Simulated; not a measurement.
`CN[SiH2][SiH3]` + `[SiH3]C1=CN1` → `[SiH3]C1=CN1[SiH3]` + `CN[SiH3]`  (cleavage of the Si–Si bond)

Computed with an electronic-structure code on PBE0-D4/def2-TZVP structures; ΔE is electronic, products minus reactants. CCSD(T)/CBS adds triple-zeta CCSD(T) − MP2 to the extrapolated MP2 energy (def2 sets, frozen cores). Each species was taken in one conformer, which may not be the lowest.

| species | MP2/CBS(def2) energy (Eh) |
| --- | --- |
| `CN[SiH2][SiH3]` | -676.24017 |
| `[SiH3]C1=CN1` | -422.69385 |
| `[SiH3]C1=CN1[SiH3]` | -712.96179 |
| `CN[SiH3]` | -385.98769 |

Q: Work out ΔE.

A: ΔE = (-712.96179) + (-385.98769) − (-676.24017) − (-422.69385) = -0.01546 Eh = -0.42 eV. CCSD(T)/CBS gives -0.30 eV.

Largest T1 diagnostic among the species: 0.014.

Wall times of runs on species here: PBE0-D4/def2-TZVP vibrational analysis (3 runs), 86 s to 2.8 min each. They ran on 2 to 4 threads of Arm Neoverse V1 (where recorded). Some shared hosts; development build.
